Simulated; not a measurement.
Reactions of `N[SiH](O)[Si](N)(F)F`.

Program: an electronic-structure code. Geometries: PBE0-D4/def2-TZVP. ΔE: electronic, gas phase. CCSD(T)/CBS adds triple-zeta CCSD(T) − MP2 to the extrapolated MP2 energy (def2 sets, frozen cores). This one scheme is used for every species, atoms too. DFT in def2-TZVPP. No spin–orbit coupling; open shells (•) take unrestricted orbitals. Spin–orbit coupling would lower the free atoms: a little for F, O, Si. Each species was taken in one conformer, which may not be the lowest.

```json
{"reaction": "`N[SiH](O)[Si](N)(F)F` + H₂ → `N[SiH2][Si](N)(F)F` + H₂O", "CCSD(T)/CBS(def2) (eV)": "0.88"}
{"reaction": "`N[SiH](O)[Si](N)(F)F` → 2 F• + 6 H• + 2 N• + O• + 2 Si•", "CCSD(T)/CBS(def2) (eV)": "51.82"}
{"reaction": "`N[SiH](O)[Si](N)(F)F` → `N[Si](O)(F)F` + `N[SiH]`", "CCSD(T)/CBS(def2) (eV)": "1.31"}
{"reaction": "`N[SiH](O)[Si](N)(F)F` → `N[SiH](F)F` + `N[Si]O`", "CCSD(T)/CBS(def2) (eV)": "1.17"}
{"reaction": "`N[SiH](O)[Si](N)(F)F` + `N[SiH](O)O` → `N[Si@H](O)O[Si@@H](N)O` + `N[SiH](F)F`", "CCSD(T)/CBS(def2) (eV)": "?"}
{"reaction": "`N[SiH](O)[Si](N)(F)F` → `N[Si]F` + `N[SiH](O)F`", "CCSD(T)/CBS(def2) (eV)": "1.11"}
{"reaction": "`N[SiH](O)[Si](N)(F)F` → `N[Si](F)F`• + `N[SiH]O`•", "CCSD(T)/CBS(def2) (eV)": "3.70"}
{"reaction": "`N[SiH](O)[Si](N)(F)F` + CH₃NH₂ → `CN[SiH](N)O` + `N[SiH](F)F`", "CCSD(T)/CBS(def2) (eV)": "-0.97"}
{"reaction": "`N[SiH](O)[Si](N)(F)F` + `N[SiH2]S[SiH](N)Cl` → `N[SiH2]S[Si](N)(F)F` + `N[Si@H](Cl)[Si@@H](N)O`", "CCSD(T)/CBS(def2) (eV)": "?"}
{"reaction": "`N[SiH](O)[Si](N)(F)F` + `CN[SiH2][SiH3]` → `N[SiH](O)[SiH2][SiH3]` + `CN[Si](N)(F)F`", "CCSD(T)/CBS(def2) (eV)": "?"}
```

Problem. Fill in the missing values. (Best estimate.)

Solution. Computed: `N[SiH](O)[Si](N)(F)F` + `N[SiH](O)O` → `N[Si@H](O)O[Si@@H](N)O` + `N[SiH](F)F`: -1.68 eV; `N[SiH](O)[Si](N)(F)F` + `N[SiH2]S[SiH](N)Cl` → `N[SiH2]S[Si](N)(F)F` + `N[Si@H](Cl)[Si@@H](N)O`: -0.12 eV; `N[SiH](O)[Si](N)(F)F` + `CN[SiH2][SiH3]` → `N[SiH](O)[SiH2][SiH3]` + `CN[Si](N)(F)F`: -0.64 eV.

Largest T1 diagnostic: 0.015, for `N[SiH]`.

Wall-clock times of runs on species here (2 to 15 atoms): PBE0-D4/def2-TZVPP single point (22 runs), 0.05 to 14 s each on 2 to 4 threads, plus one NVIDIA H100 GPU for 7 of the runs; CCSD(T)/def2-TZVPP single point (22 runs), 0.1 s to 7.1 min each on 2 to 4 threads, plus one NVIDIA H100 GPU for 11 of the runs; PBE0-D4/def2-TZVP relaxation (22 runs), 0.15 s to 2.8 min each on 2 to 4 threads, plus one NVIDIA H100 GPU for 7 of the runs; PBE0-D4/def2-TZVP vibrational analysis (13 runs), 0.15 s to 1.7 min each on 2 to 4 threads. They ran on AMD EPYC 7R13 or Arm Neoverse V1 (where recorded). Some hosts and some GPUs were shared, so the times are rough. The program was a development build.
